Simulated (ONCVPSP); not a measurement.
## Cutoff test, curium, ONCV

- Element: curium (Cm)
- Generator: ONCVPSP 4.0.1
- Type: optimised norm-conserving Vanderbilt (ONCV)
- Functional: Wu-Cohen
- Relativity: scalar-relativistic
- Frozen core: [Xe] 4f14 5d10
- Valence charge: 18
- Reference configuration: 5f7 6s2 6p6 6d1 7s2
- Partial waves: 6s+7s: rc 2.60 bohr, ncon 4, nbas 8, qcut 4.2 1/bohr, 2 projectors; 6p: rc 1.65 bohr, ncon 4, nbas 7, qcut 4.4 1/bohr, 2 projectors, debl 3.1 Ha; 6d: rc 2.85 bohr, ncon 5, nbas 8, qcut 2.8 1/bohr, 1 projector; 5f: rc 1.56 bohr, ncon 4, nbas 9, qcut 8.7 1/bohr, 2 projectors, debl 3.6 Ha
- Local potential: polynomial inside 1.05 bohr (lpopt 4, dvloc0 2 Ha)
- Core correction: Teter function, fcfact 2.5, rcfact 1.2

For each optimised wave give the share of its norm inside rc, the residual kinetic energy above qcut (Ha) and the cutoffs (Ha) for errors of 10, 1, 0.1 and 0.01 mHa per electron.

```csv
wave,norm inside rc,residual KE,10 mHa,1 mHa,0.1 mHa,0.01 mHa
6s,0.991,6.9e-06,2.9,3.9,6.2,8.9
7s,0.164,5.6e-05,2.4,4.8,8.4,24.0
6p,0.522,1.7e-02,11.7,45.1,54.3,72.2
p projector 2,0.080,2.0e-02,11.3,26.9,52.6,77.7
6d,0.495,9.6e-03,3.9,8.6,21.7,26.2
5f,0.777,1.3e-03,32.8,39.9,134.3,171.4
f projector 2,0.116,4.5e-03,35.3,57.7,163.1,183.9
```

The occupied waves need 45 Ha and 134 Ha for 1 and 0.1 mHa. Note: ghosts flagged at negative energy: s at -60.3 eV; GHOST(+) flagged for p at 109.8 eV. A true bound ghost makes a file unfit for plane-wave use. 1 of 4 tests not solved or not reliable.

The ONCVPSP run behind this needed 5.6 s (wall time) on one thread (processor not recorded).
